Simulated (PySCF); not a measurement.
Stepwise substitution at one centre (In OCH3-C2H5). Isolated molecules, 0 K electronic values unless said otherwise. One relaxed conformer stands for each flexible species; it need not be the lowest. Strings in code marks are SMILES.

Computed with CAM-B3LYP-D3(BJ)/def2-TZVP // CAM-B3LYP-D3(BJ)/def2-SVP run with PySCF. Delta-SCF ions had no search for a lower state. Excitations are Tamm–Dancoff values on a coarser integration grid. The basis has no diffuse functions, so Rydberg states are missing or too high.

| species | S1–T1 gap (TDA) (eV) | HOMO–LUMO gap (eV) | vertical ionisation energy (Delta-SCF) (eV) | LUMO (eV) |
|---|---|---|---|---|
| 0 of 3 OCH3 replaced by C2H5 (`[O]([In]([O]C)[O]C)C`) | [?] | 8.15 | 9.81 | -0.94 |
| 1 of 3 OCH3 replaced by C2H5 (`C[CH2][In]([O]C)[O]C`) | [?] | 8.43 | 9.13 | -0.06 |
| 2 of 3 OCH3 replaced by C2H5 (`C[CH2][In]([CH2]C)[O]C`) | [?] | 7.98 | 8.69 | -0.10 |
| 3 of 3 OCH3 replaced by C2H5 (`C[CH2][In]([CH2]C)[CH2]C`) | [?] | 7.59 | 8.30 | -0.14 |

**Question.** Some entries are withheld; supply them.

**Answer.** 
- 0 of 3 OCH3 replaced by C2H5 (`[O]([In]([O]C)[O]C)C`), S1–T1 gap (TDA) (eV): 0.37
- 1 of 3 OCH3 replaced by C2H5 (`C[CH2][In]([O]C)[O]C`), S1–T1 gap (TDA) (eV): 0.43
- 2 of 3 OCH3 replaced by C2H5 (`C[CH2][In]([CH2]C)[O]C`), S1–T1 gap (TDA) (eV): 0.21
- 3 of 3 OCH3 replaced by C2H5 (`C[CH2][In]([CH2]C)[CH2]C`), S1–T1 gap (TDA) (eV): 0.23
